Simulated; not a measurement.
Er2+, 66 electrons, occupied as [Kr] 4d10 4f12 5s1.75 5p6 5f0.25 (fractional occupations, a model configuration).

Method: scalar-relativistic Kohn-Sham, LDA (Slater exchange, Perdew-Wang correlation), spin-polarised, spherical densities, point nucleus; open shells are filled with parallel spins first (spin-orbit coupling, left out, can overturn this in heavy ions); computed with a radial shooting solver on a logarithmic mesh with Libxc functionals.

Energy parts (hartree):
part                       energy
total                 -13076.8712
kinetic                14175.8982
electron-nucleus      -32062.2825
Hartree                 5078.4799
exchange-correlation    -268.9668

Orbitals (lengths in bohr, moments of r in powers of bohr; r(max) is where P^2 peaks):
| orbital | occ. | eigenvalue (hartree) | <r^4> | <r> | r(max) | <r^2> |
|---|---|---|---|---|---|---|
| 1s up | 1 | -2107.306 | 8.658e-07 | 0.02038 | 0.01287 | 0.0005685 |
| 1s down | 1 | -2107.305 | 8.658e-07 | 0.02038 | 0.01287 | 0.0005685 |
| 2s up | 1 | -354.5800 | 0.0001346 | 0.08651 | 0.07328 | 0.008844 |
| 2s down | 1 | -354.5779 | 0.0001346 | 0.08651 | 0.07328 | 0.008844 |
| 2p up | 3 | -313.8045 | 0.0001023 | 0.07674 | 0.05957 | 0.007191 |
| 2p down | 3 | -313.8027 | 0.0001022 | 0.07674 | 0.05957 | 0.007191 |
| 3s up | 1 | -79.92034 | 0.005096 | 0.2256 | 0.2074 | 0.05815 |
| 3s down | 1 | -79.88751 | 0.005091 | 0.2255 | 0.2073 | 0.05813 |
| 3p up | 3 | -67.51833 | 0.005378 | 0.2247 | 0.2040 | 0.05852 |
| 3p down | 3 | -67.48565 | 0.005372 | 0.2246 | 0.2040 | 0.05849 |
| 3d up | 5 | -51.96437 | 0.004217 | 0.2039 | 0.1663 | 0.04879 |
| 3d down | 5 | -51.93876 | 0.004210 | 0.2038 | 0.1663 | 0.04875 |
| 4s up | 1 | -16.27155 | 0.1242 | 0.5085 | 0.4740 | 0.2920 |
| 4s down | 1 | -16.20546 | 0.1243 | 0.5085 | 0.4740 | 0.2921 |
| 4p up | 3 | -12.19147 | 0.1646 | 0.5395 | 0.4955 | 0.3313 |
| 4p down | 3 | -12.12629 | 0.1648 | 0.5396 | 0.4955 | 0.3314 |
| 4d up | 5 | -6.72667 | 0.2574 | 0.5842 | 0.5118 | 0.3965 |
| 4d down | 5 | -6.66259 | 0.2583 | 0.5845 | 0.5118 | 0.3969 |
| 4f up | 7 | -0.77537 | 2.347 | 0.8055 | 0.5085 | 0.8716 |
| 4f down | 5 | -0.71785 | 2.668 | 0.8190 | 0.5092 | 0.9110 |
| 5s up | 1 | -2.55920 | 4.542 | 1.245 | 1.109 | 1.745 |
| 5s down | 0.75 | -2.52158 | 4.634 | 1.250 | 1.112 | 1.761 |
| 5p up | 3 | -1.60825 | 9.398 | 1.470 | 1.269 | 2.455 |
| 5p down | 3 | -1.57961 | 9.686 | 1.480 | 1.274 | 2.490 |
| 5d up | 0 | -0.57100 | 71.85 | 2.322 | 1.833 | 6.335 |
| 5d down | 0 | -0.55865 | 74.42 | 2.347 | 1.858 | 6.463 |
| 5f up | 0.25 | -0.18668 | 4024 | 6.854 | 6.232 | 52.38 |
| 5f down | 0 | -0.17865 | 4399 | 6.980 | 6.310 | 54.51 |
| 6s up | 0 | -0.59728 | 203.9 | 3.235 | 2.875 | 11.75 |
| 6s down | 0 | -0.58927 | 203.5 | 3.236 | 2.884 | 11.75 |
| 6p up | 0 | -0.42195 | 528.6 | 4.098 | 3.625 | 18.89 |
| 6p down | 0 | -0.41290 | 527.9 | 4.094 | 3.624 | 18.86 |
| 6f up | 0 | -0.10800 | 35290 | 11.68 | 12.28 | 156.8 |
| 6f down | 0 | -0.10514 | 38540 | 11.93 | 12.57 | 163.8 |

The highest occupied level is 5f up at -5.080 eV. The configuration is held as typed, so some empty levels lie below it. Summed over all electrons, <r^2> = 49.21 bohr^2, which gives a Langevin (diamagnetic) susceptibility term of -39 x 10^-6 cm^3/mol.

Run time: the calculation behind this took 0.36 s of wall time on one thread (processor not recorded).
